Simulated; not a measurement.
A set of 12 reactions (group exchange), with CCSD(T)/CBS values in kJ/mol:

```json
{"reaction": "`C[SiH](Cl)C#CO` + `C#C[Si](F)(F)Cl` → `C[SiH](Cl)C#C[Si](F)(F)Cl` + `C#CO`", "ΔE": "13.0"}
{"reaction": "`[NH2][GaH][O][SiH2]O` + SiH₄ → `[NH2][GaH][SiH3]` + `O[SiH2]O`", "ΔE": "63.8"}
{"reaction": "`CN[SiH](N)S` + SiH₄ → `CN[SiH](N)[SiH3]` + H₂S", "ΔE": "84.0"}
{"reaction": "`[NH2][Al]([OH])[CH]=O` + SiH₄ → `O=[CH][Al]([OH])[SiH3]` + NH₃", "ΔE": "89.2"}
{"reaction": "`F[B](F)[SnH3]` + `C[SiH2]O` → `C[SiH](O)[SnH3]` + `FBF`", "ΔE": "-35.4"}
{"reaction": "`N#[C][SnH]([F])[F]` + `CCCCSC` → `C[S][SnH]([F])[F]` + `CCCCC#N`", "ΔE": "-97.3"}
{"reaction": "`NC(F)[SiH2]O` + SiH₄ → `NC([SiH3])[SiH2]O` + H–F", "ΔE": "-55.6"}
{"reaction": "`C[Se][SiH](F)Cl` + `C#CC(C)F` → `C#C[Se]C` + `C[C@H](F)[Si@H](F)Cl`", "ΔE": "89.0"}
{"reaction": "`C[SiH](O)[GeH2][OH]` + `BO` → `C[SiH](O)BO` + `[OH][GeH3]`", "ΔE": "38.4"}
{"reaction": "`C/C([SiH3])=N\\[SiH3]` + `N=C[SeH]` → `N=C([SiH3])[SeH]` + `CC(=N)[SiH3]`", "ΔE": "26.6"}
{"reaction": "`O[SiH2][CH2][GeH2][OH]` + `N=C(O)Br` → `N=[C](O)[GeH2][OH]` + `O[SiH2]CBr`", "ΔE": "20.9"}
{"reaction": "`CC/C=C/C(C)(C)C` + CH₄ → `C/C=C/CC` + `CC(C)C`", "ΔE": "15.9"}
```

Gas-phase electronic energies from the program, PBE0-D4/def2-TZVP geometries. CCSD(T)/CBS adds triple-zeta CCSD(T) − MP2 to the extrapolated MP2 energy (def2 sets, frozen cores). This one scheme is used for every species. Double bonds are as drawn, so ΔE can hold a change between cis and trans. Functionals use def2-TZVPP. B3LYP here is the variant with VWN-RPA as its local correlation; programs differ in this. Elements past krypton have def2 core potentials. For Br, Ga, Ge, Se, Sn outer-core shells are correlated without core-valence functions, which leaves a few kJ/mol of doubt a bond. Scalar relativity is left out up to krypton. One conformer a species, not always the lowest.

Problem. Give the mean, mean absolute and largest difference (level minus CCSD(T)/CBS, kJ/mol) for: PBE-D4, r2SCAN-D4, PBE0-D4, B3LYP-D4, ωB97X-V, B2PLYP, PBE, PBE0, B3LYP, MP2/def2-TZVPP, CCSD/def2-TZVPP, SCS-MP2/def2-QZVPP, HF/CBS(def2), MP2/CBS(def2). (An estimate is asked.)

Solution. The calculation gave: 
```
             level  mean  mean absolute  largest
            PBE-D4  -4.4            7.7    -18.4
         r2SCAN-D4   0.6            4.7     17.4
           PBE0-D4  -3.0            5.7    -13.2
          B3LYP-D4   0.8            4.7     19.4
           ωB97X-V   1.4            4.2     20.1
            B2PLYP   1.7            5.2     20.2
               PBE  -5.0            9.6     22.6
              PBE0  -3.5            7.4    -16.5
             B3LYP  -0.1            8.4     32.8
    MP2/def2-TZVPP   3.4            5.1     11.2
   CCSD/def2-TZVPP   1.4            3.7      8.5
SCS-MP2/def2-QZVPP   3.1            3.9     12.2
      HF/CBS(def2)   4.9           13.2     36.4
     MP2/CBS(def2)   2.2            5.2    -11.7
```

The largest T1 diagnostic in the set is 0.016, for `O=[CH][Al]([OH])[SiH3]` (customary mark 0.02).

CCSD(T)/CBS is a level of theory with its own doubt, and the functionals carry their triple-zeta basis error, so these figures describe this set and don't rank the functionals.

Wall times of runs on species here (2 to 24 atoms): PBE-D4/def2-TZVPP single point (45 runs), 0.2 to 6.5 s each on 2 to 4 threads, plus one NVIDIA H100 GPU for 7 of the runs; B3LYP-D4/def2-TZVPP single point (45 runs), 0.25 to 11 s each on 2 to 4 threads, plus one NVIDIA H100 GPU for 7 of the runs; wB97X-V/def2-TZVPP single point (45 runs), 0.4 to 16 s each on 2 to 4 threads, plus one NVIDIA H100 GPU for 7 of the runs; CCSD(T)/def2-QZVPP single point (10 runs), 0.75 to 46 s each on 2 to 4 threads, plus one NVIDIA H100 GPU for one of the runs; PBE0-D4/def2-TZVP relaxation (45 runs), 0.6 s to 2.1 min each on 2 to 4 threads, plus one NVIDIA H100 GPU for 8 of the runs; PBE0-D4/def2-TZVP vibrational analysis (30 runs), 1.2 s to 5.1 min each on 2 to 4 threads, plus one NVIDIA H100 GPU for 3 of the runs. They ran on various AMD EPYC, Arm Neoverse and Intel Xeon processors (where recorded). Some hosts and some GPUs were shared, and the program was a development build.
